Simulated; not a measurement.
Reactions of C2H7Cl2NOZr (`C[NH][Zr]([Cl])([Cl])[O]C`).

Program: an electronic-structure code. Geometries: PBE0-D4/def2-TZVP. ΔE: electronic, gas phase. CBS: MP2 limit from def2 TZ/QZ plus the TZ coupled-cluster correction, frozen cores. This one scheme is used for every species. DFT in def2-TZVPP. Elements past krypton have def2 core potentials. For In, Zr outer-core shells are correlated without core-valence functions, which leaves a few kJ/mol of doubt a bond. Scalar relativity is left out up to krypton. One conformer a species, not always the lowest.

```
                                                                                                 reaction  PBE0-D4 (kJ/mol)  CCSD/CBS(def2) (kJ/mol)  r2SCAN-D4 (kJ/mol)  HF/CBS(def2) (kJ/mol)  CCSD(T)/CBS(def2) (kJ/mol)
                  `C[NH][Zr]([Cl])([Cl])[O]C` + `CC(C)(C)N` → `C[O][Zr]([Cl])([Cl])[NH]C(C)(C)C` + CH₃NH₂                -3                       -3                  -2                      7                          -5
                                  `C[NH][Zr]([Cl])([Cl])[O]C` + HCl → `C[NH][Zr]([Cl])([Cl])[Cl]` + CH₃OH               -17                      -14                 -16                    -18                         -14
                `C[NH][Zr]([Cl])([Cl])[O]C` + `[F][Zn][Cl]` → `C[NH][Zr]([Cl])([Cl])[Cl]` + `C[O][Zn][F]`                89                       94                  83                    107                          90
                         `C[NH][Zr]([Cl])([Cl])[O]C` + `CB(C)N` → `C[O][Zr]([CH3])([Cl])[Cl]` + `CNB(C)N`                24                       23                  25                     21                          25
                               `C[NH][Zr]([Cl])([Cl])[O]C` + `C#C` → `C#[C][Zr]([Cl])([Cl])[O]C` + CH₃NH₂                43                       46                  43                     34                          46
`C[NH][Zr]([Cl])([Cl])[O]C` + `C#[C][In]([Cl])[Cl]` → `C#[C][Zr]([Cl])([Cl])[O]C` + `C[NH][In]([Cl])[Cl]`                59                       57                  56                     61                          56
                                 `C[NH][Zr]([Cl])([Cl])[O]C` + CH₄ → `C[O][Zr]([CH3])([Cl])[Cl]` + CH₃NH₂               119                      117                 122                    116                         120
```

Largest T1 diagnostic: 0.017, for `C[O][Zn][F]`.

Wall times of runs on species here (2 to 23 atoms): PBE0-D4/def2-TZVPP single point (17 runs), 0.2 to 17 s each on 2 to 4 threads, plus one NVIDIA H100 GPU for 3 of the runs; r2SCAN-D4/def2-TZVPP single point (17 runs), 0.6 to 43 s each on 2 to 4 threads, plus one NVIDIA H100 GPU for 3 of the runs; PBE0-D4/def2-TZVP relaxation (17 runs), 0.65 s to 6.3 min each on 2 to 4 threads, plus one NVIDIA H100 GPU for 5 of the runs; PBE0-D4/def2-TZVP vibrational analysis (14 runs), 1.5 s to 5.1 min each on 2 to 4 threads, plus one NVIDIA H100 GPU for 4 of the runs. They ran on various AMD EPYC and Arm Neoverse processors (where recorded). Some hosts and some GPUs were shared, and the program was a development build.
